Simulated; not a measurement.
The structure below was handed to an optimiser as a first guess. SiGeCl4, start arrangement: direct bond, ends staggered.

```xyz
6

Si     0.0000     0.0000    -1.1700
Ge     0.0000     0.0000     1.1400
Cl     1.8446     0.0000    -2.2350
Cl    -1.8446     0.0000    -2.2350
Cl     0.0000     1.9226     2.2500
Cl     0.0000    -1.9226     2.2500
```
Charge 0, spin multiplicity 1.

Q: What does the optimisation end at, by PBE-D3(BJ)/def2-TZVP, restricted?

A: After 13 energy evaluations the energy has fallen by 51.6 kcal/mol and it ends as separated Cl2Si + Cl2Ge (closest contact Si1···Ge2 4.2 Å). Against the start: No longer counted as bonds: Si1–Ge2 (2.31 → 4.24 Å). The end point keeps the C2v symmetry of the start: the forces are converged, but it is not a minimum (four soft imaginary modes are left, the largest at 26i cm⁻¹).

Final geometry:
```xyz
6

Si     0.0000     0.0000    -2.1524
Ge     0.0000     0.0000     2.0920
Cl     1.6295     0.0000    -3.4690
Cl    -1.6295     0.0000    -3.4690
Cl     0.0000     1.7004     3.4992
Cl     0.0000    -1.7004     3.4992
```

Another start of this set ends 26.6 kcal/mol lower at this level ([Cl][Ge][Si](Cl)(Cl)Cl; Cs). Distances between the pieces and their soft modes are only loosely converged. Bonds are judged by distance (1.2 times the sum of covalent radii, 1.32 for bridging hydrogen, 1.5 where pieces are held stiffly; atoms across a flat four-ring of two O, N, S or halogen bridges, and doubly bridged s-block atoms, are not joined).
